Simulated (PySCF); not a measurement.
Method: PBE-D3(BJ)/def2-TZVP // PBE0-D4/def2-SVP in PySCF. All species are isolated molecules in the gas phase. One relaxed conformer stands for a flexible species; it need not be the lowest. 

Reference species: [In(H)3(O(CH3)2)] (neutral, multiplicity 1).

- HOMO–LUMO gap: 5.06 eV

Changed species: [In(H)3(pyridine)] (adduct with pyridine; the reference has adduct with O(CH3)2).

Predict the effect on the HOMO–LUMO gap.

the HOMO–LUMO gap falls by 1.91 eV, to 3.15 eV.
